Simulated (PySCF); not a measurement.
³³S chemical shifts

PySCF 2.14.0 with density-fitted response routines calculation with GFN2-xTB geometry and GIAO PBE0/pcSseg-1 shieldings; no solvent model, no relativistic terms, a single conformation, averaged over atoms made equivalent by symmetry, fast rotation or ring inversion.

Shieldings were converted by a linear fit to measured shifts: ³³S: δ = 158.28 − 0.937σ (rms 33.3 ppm, 20 shifts vs sulfate, solution or neat liquid). Occasional misses reach two or three times the rms, and more in compound classes unlike the fitted ones.

**Question.** Give the ³³S shifts of `Cc1nnc(C2CC2)s1`, `C=Nc1noc(S)c1O`.

**Answer.** 
| compound | environment | δ (ppm) |
| --- | --- | --- |
| Cc1nnc(C2CC2)s1 | aromatic ring sulfur | -74 |
| C=Nc1noc(S)c1O | thiol sulfur | -362 |

**Question.** Match the shifts 208, 71, -106, -334 ppm to `C=Cc1cc(SC)n[nH]1`, `COc1nnc(C=O)s1`, `Cc1cc(C(F)(F)F)ns1`, `COC(=O)c1cnns1`.

**Answer.** 208: COC(=O)c1cnns1 (aromatic ring sulfur); 71: Cc1cc(C(F)(F)F)ns1 (aromatic ring sulfur); -106: COc1nnc(C=O)s1 (aromatic ring sulfur); -334: C=Cc1cc(SC)n[nH]1 (sulfide sulfur).

Run times: 6 timed runs behind this (PBE0/pcSseg-1 NMR shielding; inputs of 13 to 17 atoms) needed 35 s to 1.8 min of wall time each (median 42 s), on one thread of various Arm Neoverse and Intel Xeon processors. The hosts were shared with other jobs.
